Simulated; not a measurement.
All-electron atom: Lr2+ in [Rn] 5f14 7s1. Method: scalar-relativistic Kohn-Sham, HCTH/407, spin-polarised, spherical densities, finite nucleus; open shells are filled with parallel spins first (spin-orbit coupling, left out, can overturn this in heavy ions); Fermi nuclear charge, rms radius 5.95 fm (estimated from 0.836 A^(1/3) + 0.57 fm); computed with a radial shooting solver on a logarithmic mesh with Libxc functionals.

Unscreened Slater integrals over Kohn-Sham orbitals (hartree). They are taken over the spin-up orbitals.

| integral | value |
|---|---|
| F0(7s,7s) | 0.30431 |
| F0(7s,5f) | 0.38452 |
| G3(7s,5f) | 0.020588 |
| F0(7s,6p) | 0.36800 |
| G1(7s,6p) | 0.043680 |
| F0(7s,6s) | 0.37845 |
| G0(7s,6s) | 0.015878 |
| F0(5f,5f) | 0.93157 |
| F2(5f,5f) | 0.46162 |
| F4(5f,5f) | 0.30188 |
| F6(5f,5f) | 0.22195 |
| F0(5f,6p) | 0.69747 |
| F2(5f,6p) | 0.29320 |
| G2(5f,6p) | 0.17707 |
| G4(5f,6p) | 0.13234 |
| F0(5f,6s) | 0.82590 |
| G3(5f,6s) | 0.24448 |
| F0(6p,6p) | 0.60456 |
| F2(6p,6p) | 0.33013 |
| F0(6p,6s) | 0.66831 |
| G1(6p,6s) | 0.40059 |
| F0(6s,6s) | 0.76872 |

Cost: the calculation behind this needed 0.52 s of wall time on one thread of Arm Neoverse N1. The host was shared, so the time is rough.
